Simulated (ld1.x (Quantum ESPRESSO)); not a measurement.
# Building the TM potential for Pr (PBEsol, scalar-relativistic).

ld1.x (Quantum ESPRESSO) 7.5 was run on this input:

```
&input
   title='Pr', zed=59., rel=1, dft='PBESOL', iswitch=3,
   config='[Xe] 4f3 5d0 6s2 6p0',
   nld=4, rlderiv=3.95, eminld=-5.0, emaxld=5.0, deld=0.02
 /
 &inputp
   pseudotype=2, tm=.true., lloc=0,
   nlcc=.true.,
   file_pseudopw='Pr.UPF', file_wfcaegen='ae.wfc', file_wfcncgen='nc.wfc', file_beta='beta', file_chi='chi'
 /
4
5P  2  1   6.00   0.00  1.60  1.60  0.0
5D  3  2   0.00   0.00  3.65  3.65  0.0
4F  4  3   3.00   0.00  1.65  1.65  0.0
5S  1  0   2.00   0.00  1.60  1.60  0.0
 &test
   configts(1)='4f3 5s2 5p6 5d0 6s2 6p0'
 /
```

Command:

```bash
ld1.x < Pr.in > Pr.out
```

Resulting log (shortened: banner, matrices, multipoles, cross overlaps and the repeated all-electron block are left out):

```
Program LD1 v.7.5
     --------------------------- All-electron run ----------------------------

     Pr
     scalar relativistic calculation

     atomic number is 59.00
     dft =PBESOL   lsd =0 sic =0 latt =0  beta=0.20 tr2=1.0E-14
     Exchange-correlation= PBESOL
                           (   1   4  10   8   0   0   0)
     mesh =1255 r(mesh) =  99.23220 a.u. xmin = -7.00 dx = 0.01250
     1 Ry =  13.60569312 eV, c = 137.03599908

     n l     nl                  e(Ry)          e(Ha)          e(eV)
     1 0     1S 1( 2.00)     -3072.1539     -1536.0769    -41798.7829
     2 0     2S 1( 2.00)      -494.2551      -247.1276     -6724.6834
     2 1     2P 1( 6.00)      -442.2965      -221.1482     -6017.7504
     3 0     3S 1( 2.00)      -106.6148       -53.3074     -1450.5681
     3 1     3P 1( 6.00)       -90.1608       -45.0804     -1226.7005
     4 0     4S 1( 2.00)       -21.1759       -10.5880      -288.1133
     4 1     4P 1( 6.00)       -15.8000        -7.9000      -214.9693
     3 2     3D 1(10.00)       -67.0515       -33.5258      -912.2826
     5 0     5S 1( 2.00)        -2.8701        -1.4350       -39.0492
     5 1     5P 1( 6.00)        -1.5785        -0.7893       -21.4767
     4 2     4D 1(10.00)        -8.1145        -4.0572      -110.4033
     4 3     4F 1( 3.00)        -0.0943        -0.0471        -1.2830
     5 2     5D 1( 0.00)        -0.1497        -0.0748        -2.0363
     6 0     6S 1( 2.00)        -0.2557        -0.1279        -3.4796
     6 1     6P 1( 0.00)        -0.0904        -0.0452        -1.2296

     final scf error:  1.5E-15 reached in  39 iterations

     Etot =  -18467.791929 Ry,   -9233.895964 Ha, -251267.109643 eV

     Ekin =   19613.832226 Ry,    9806.916113 Ha,  266859.782233 eV
     Encl =  -44813.242540 Ry,  -22406.621270 Ha, -609715.225847 eV
     Eh   =    7156.213739 Ry,    3578.106869 Ha,   97365.248053 eV
     Exc  =    -424.595354 Ry,    -212.297677 Ha,   -5776.914083 eV

     normalization and overlap integrals

     s(1S/1S) =  1.000000  <r> =   0.0241  <r2> =    0.0008  r(max) =   0.0153
     s(2S/2S) =  1.000000  <r> =   0.1031  <r2> =    0.0125  r(max) =   0.0872
     s(2P/2P) =  1.000000  <r> =   0.0906  <r2> =    0.0100  r(max) =   0.0705
     s(3S/3S) =  1.000000  <r> =   0.2725  <r2> =    0.0848  r(max) =   0.2491
     s(3P/3P) =  1.000000  <r> =   0.2706  <r2> =    0.0848  r(max) =   0.2429
     s(4S/4S) =  1.000000  <r> =   0.6226  <r2> =    0.4374  r(max) =   0.5755
     s(4P/4P) =  1.000000  <r> =   0.6596  <r2> =    0.4948  r(max) =   0.6050
     s(3D/3D) =  1.000000  <r> =   0.2476  <r2> =    0.0722  r(max) =   0.2014
     s(5S/5S) =  1.000000  <r> =   1.5069  <r2> =    2.5548  r(max) =   1.3464
     s(5P/5P) =  1.000000  <r> =   1.7670  <r2> =    3.5501  r(max) =   1.5257
     s(4D/4D) =  1.000000  <r> =   0.7275  <r2> =    0.6144  r(max) =   0.6360
     s(4F/4F) =  1.000002  <r> =   1.2087  <r2> =    2.1531  r(max) =   0.6942
     s(5D/5D) =  1.000000  <r> =   3.3165  <r2> =   13.6065  r(max) =   2.2761
     s(6S/6S) =  1.000000  <r> =   4.4766  <r2> =   22.6983  r(max) =   3.8476
     s(6P/6P) =  1.000000  <r> =   6.1117  <r2> =   42.8330  r(max) =   5.0655

     ------------------------ End of All-electron run ------------------------

     --------------------- Generating NC pseudopotential ---------------------

      Generating local pot.: lloc=0, matching radius rcloc =   1.6000

      Computing core charge for nlcc:

       r > 1.04 : true rho core
       r < 1.04 : rho core = a sin(br)/r    a=  19.96  b=   2.60

      Integrated core pseudo-charge :  12.19

      Wfc   5P  rcut= 1.604  Using Troullier-Martins method

      Wfc   5D  rcut= 3.660  Using Troullier-Martins method

      Wfc   4F  rcut= 1.645  Using Troullier-Martins method

     ------------------- End of pseudopotential generation -------------------

     Computing logarithmic derivative in   3.96986

       Warning: n=3, l=1 expected 1 nodes, found 0
       Setting wfc to zero for this iteration
       (This warning will only be printed once per wavefunction)

     Computing logarithmic derivative in   3.96986
     Computing the partial wave expansion
       no projector for channel:   0
     R is outside the sphere for l=    1 j= 0.00
     R is outside the sphere for l=    2 j= 0.00
     R is outside the sphere for l=    3 j= 0.00

     ---------------------- Testing the pseudopotential ----------------------

     Pr
     scalar relativistic calculation

     atomic number is 59.00   valence charge is 13.00
     dft =PBESOL   lsd =0 sic =0 latt =0  beta=0.20 tr2=1.0E-14
     mesh =1255 r(mesh) =  99.23220 xmin = -7.00 dx = 0.01250

     n l     nl             e AE (Ry)        e PS (Ry)    De AE-PS (Ry)
     4 3     4F   1( 3.00)       -0.09430       -0.09429       -0.00000
     1 0     5S   1( 2.00)       -2.87007       -2.87009        0.00002
     2 1     5P   1( 6.00)       -1.57851       -1.57852        0.00001
     3 2     5D   1( 0.00)       -0.14966       -0.14966        0.00000
     2 0     6S   1( 2.00)       -0.25575       -0.25890        0.00315
     3 1     6P   1( 0.00)       -0.09037       -0.09037        0.00000

     eps = 8.5E-16  iter = 14

     Etot =  -18467.791929 Ry,   -9233.895964 Ha, -251267.109643 eV
     Etotps =  -114.275744 Ry,     -57.137872 Ha,   -1554.800703 eV

     Ekin =      66.511049 Ry,      33.255525 Ha,     904.928928 eV
     Encl =    -181.641754 Ry,     -90.820877 Ha,   -2471.361966 eV
     Ehrt =      80.813696 Ry,      40.406848 Ha,    1099.526345 eV
     Ecxc =     -35.578407 Ry,     -17.789204 Ha,    -484.068893 eV
     (Ecc =     -19.854712 Ry,      -9.927356 Ha,    -270.137124 eV)
     Epseu=     -44.380327 Ry,     -22.190164 Ha,    -603.825116 eV

     ---------------------- End of pseudopotential test ----------------------
```

ld1.x takes every shell without a wave as core, so the model core holds the 6s electrons as well and exchange and correlation see them twice. This cancels in the reference configuration, but the file is broken for other ones, and its errors say nothing about a proper core correction.

Generation and configuration tests took about 2.4 s on one core of a shared server CPU.

Transferability test of the new file with ld1.x, input:

```
&input
   title='Pr', zed=59., rel=1, dft='PBESOL', iswitch=2,
   config='[Xe] 4f3 5d0 6s2 6p0'
 /
 &test
   file_pseudo='Pr.UPF', nconf=8,
   configts(1)='4f3 5s2 5p6 5d0 6s2 6p0',
   configts(2)='4f3 5s2 5p6 5d0 6s1 6p0',
   configts(3)='4f3 5s2 5p6 5d0 6s0 6p0',
   configts(4)='4f2 5s2 5p6 5d0 6s0 6p0',
   configts(5)='4f4 5s2 5p6 5d0 6s0 6p0',
   configts(6)='4f3 5s2 5p6 5d1 6s0 6p0',
   configts(7)='4f3 5s1 5p6 5d0 6s2 6p0',
   configts(8)='4f2 5s2 5p6 5d1 6s2 6p0'
 /
```

```bash
ld1.x < Pr.test.in > Pr.test.out
```

Pseudopotential blocks of its output, shortened (energy terms left out; the distinct warnings before each block abridged to one line each):

```
     Warning: n=3, l=1 expected 1 nodes, found 0
     ---------------------- Testing the pseudopotential ----------------------

     n l     nl             e AE (Ry)        e PS (Ry)    De AE-PS (Ry)
     4 3     4F   1( 3.00)       -0.09430       -0.09429       -0.00000
     1 0     5S   1( 2.00)       -2.87007       -2.87009        0.00002
     2 1     5P   1( 6.00)       -1.57851       -1.57852        0.00001
     3 2     5D   1( 0.00)       -0.14966       -0.14966        0.00000
     2 0     6S   1( 2.00)       -0.25575       -0.25890        0.00315
     3 1     6P   1( 0.00)       -0.09037       -0.09037        0.00000

     eps = 1.1E-15  iter = 14

     Etot =  -18467.791928 Ry,   -9233.895964 Ha, -251267.109633 eV
     Etotps =  -114.275744 Ry,     -57.137872 Ha,   -1554.800706 eV

     ---------------------- End of pseudopotential test ----------------------

          ---------------------- Testing the pseudopotential ----------------------

     n l     nl             e AE (Ry)        e PS (Ry)    De AE-PS (Ry)
     4 3     4F   1( 3.00)       -0.52014       -0.53221        0.01207  !
     1 0     5S   1( 2.00)       -3.30201       -3.31244        0.01043  !
     2 1     5P   1( 6.00)       -2.00952       -2.01950        0.00998  !
     3 2     5D   1( 0.00)       -0.54060       -0.55577        0.01517  !
     2 0     6S   1( 1.00)       -0.59402       -0.62366        0.02964  !
     3 1     6P   1( 0.00)       -0.38004       -0.38004        0.00000

     eps = 8.1E-15  iter = 13

     Etot =  -18467.370026 Ry,   -9233.685013 Ha, -251261.369360 eV
     Etotps =  -113.838694 Ry,     -56.919347 Ha,   -1548.854334 eV
     dEtot_ae =       0.421902 Ry
     dEtot_ps =       0.437050 Ry,   Delta E=      -0.015148 Ry

     ---------------------- End of pseudopotential test ----------------------

          ---------------------- Testing the pseudopotential ----------------------

     n l     nl             e AE (Ry)        e PS (Ry)    De AE-PS (Ry)
     4 3     4F   1( 3.00)       -1.01903       -1.04078        0.02175  !
     1 0     5S   1( 2.00)       -3.80727       -3.82440        0.01714  !
     2 1     5P   1( 6.00)       -2.51029       -2.52735        0.01706  !
     3 2     5D   1( 0.00)       -0.98814       -1.01941        0.03127  !
     2 0     6S   1( 0.00)       -0.95763       -1.02770        0.07007  !
     3 1     6P   1( 0.00)       -0.68925       -0.68925        0.00000

     eps = 8.7E-16  iter =  9

     Etot =  -18466.595936 Ry,   -9233.297968 Ha, -251250.837338 eV
     Etotps =  -113.015378 Ry,     -56.507689 Ha,   -1537.652550 eV
     dEtot_ae =       1.195992 Ry
     dEtot_ps =       1.260366 Ry,   Delta E=      -0.064375 Ry

     ---------------------- End of pseudopotential test ----------------------

          ---------------------- Testing the pseudopotential ----------------------

     n l     nl             e AE (Ry)        e PS (Ry)    De AE-PS (Ry)
     4 3     4F   1( 2.00)       -2.19324       -2.21256        0.01932  !
     1 0     5S   1( 2.00)       -4.82381       -4.84176        0.01795  !
     2 1     5P   1( 6.00)       -3.45731       -3.47059        0.01328  !
     3 2     5D   1( 0.00)       -1.75433       -1.76942        0.01509  !
     2 0     6S   1( 0.00)       -1.53214       -1.60974        0.07760  !
     3 1     6P   1( 0.00)       -1.18586       -0.35576       -0.83010  !

     eps = 6.6E-15  iter = 16

     Etot =  -18465.006955 Ry,   -9232.503477 Ha, -251229.218140 eV
     Etotps =  -111.408169 Ry,     -55.704085 Ha,   -1515.785363 eV
     dEtot_ae =       2.784973 Ry
     dEtot_ps =       2.867575 Ry,   Delta E=      -0.082601 Ry

     ---------------------- End of pseudopotential test ----------------------

          ---------------------- Testing the pseudopotential ----------------------

     n l     nl             e AE (Ry)        e PS (Ry)    De AE-PS (Ry)
     4 3     4F   1( 4.00)       -0.19785       -0.23158        0.03373  !
     1 0     5S   1( 2.00)       -3.03330       -3.06248        0.02918  !
     2 1     5P   1( 6.00)       -1.77815       -1.80701        0.02886  !
     3 2     5D   1( 0.00)       -0.40757       -0.44756        0.03998  !
     2 0     6S   1( 0.00)       -0.50611       -0.19937       -0.30673  !
     3 1     6P   1( 0.00)       -0.31892       -0.31892        0.00000

     eps = 7.3E-15  iter = 12

     Etot =  -18467.160193 Ry,   -9233.580097 Ha, -251258.514439 eV
     Etotps =  -113.605653 Ry,     -56.802826 Ha,   -1545.683648 eV
     dEtot_ae =       0.631735 Ry
     dEtot_ps =       0.670091 Ry,   Delta E=      -0.038356 Ry

     ---------------------- End of pseudopotential test ----------------------

          ---------------------- Testing the pseudopotential ----------------------

     n l     nl             e AE (Ry)        e PS (Ry)    De AE-PS (Ry)
     4 3     4F   1( 3.00)       -0.39042       -0.42171        0.03129  !
     1 0     5S   1( 2.00)       -3.16527       -3.19069        0.02542  !
     2 1     5P   1( 6.00)       -1.88139       -1.90422        0.02283  !
     3 2     5D   1( 1.00)       -0.44888       -0.47942        0.03054  !
     2 0     6S   1( 0.00)       -0.52607       -0.57631        0.05023  !
     3 1     6P   1( 0.00)       -0.32717       -0.32717        0.00000

     eps = 2.3E-16  iter = 18

     Etot =  -18467.304454 Ry,   -9233.652227 Ha, -251260.477213 eV
     Etotps =  -113.755629 Ry,     -56.877814 Ha,   -1547.724178 eV
     dEtot_ae =       0.487474 Ry
     dEtot_ps =       0.520115 Ry,   Delta E=      -0.032641 Ry

     ---------------------- End of pseudopotential test ----------------------

          ---------------------- Testing the pseudopotential ----------------------

     n l     nl             e AE (Ry)        e PS (Ry)    De AE-PS (Ry)
     4 3     4F   1( 3.00)       -0.90481       -0.91031        0.00550  !
     1 0     5S   1( 1.00)       -3.65366       -3.65763        0.00396
     2 1     5P   1( 6.00)       -2.32169       -2.32576        0.00407
     3 2     5D   1( 0.00)       -0.73688       -0.73804        0.00116
     2 0     6S   1( 2.00)       -0.70418       -0.71560        0.01142  !
     3 1     6P   1( 0.00)       -0.45289       -0.45289        0.00000

     eps = 1.6E-15  iter = 14

     Etot =  -18464.543957 Ry,   -9232.271978 Ha, -251222.918730 eV
     Etotps =  -111.023494 Ry,     -55.511747 Ha,   -1510.551587 eV
     dEtot_ae =       3.247971 Ry
     dEtot_ps =       3.252250 Ry,   Delta E=      -0.004279 Ry

     ---------------------- End of pseudopotential test ----------------------

          ---------------------- Testing the pseudopotential ----------------------

     n l     nl             e AE (Ry)        e PS (Ry)    De AE-PS (Ry)
     4 3     4F   1( 2.00)       -0.45978       -0.46875        0.00896  !
     1 0     5S   1( 2.00)       -3.10094       -3.10824        0.00731  !
     2 1     5P   1( 6.00)       -1.76204       -1.76345        0.00141
     3 2     5D   1( 1.00)       -0.22166       -0.21554       -0.00612  !
     2 0     6S   1( 2.00)       -0.28166       -0.28495        0.00328
     3 1     6P   1( 0.00)       -0.09776       -0.09776        0.00000

     eps = 6.8E-15  iter = 16

     Etot =  -18467.706624 Ry,   -9233.853312 Ha, -251265.949013 eV
     Etotps =  -114.185873 Ry,     -57.092936 Ha,   -1553.577942 eV
     dEtot_ae =       0.085304 Ry
     dEtot_ps =       0.089871 Ry,   Delta E=      -0.004567 Ry

     ---------------------- End of pseudopotential test ----------------------
```
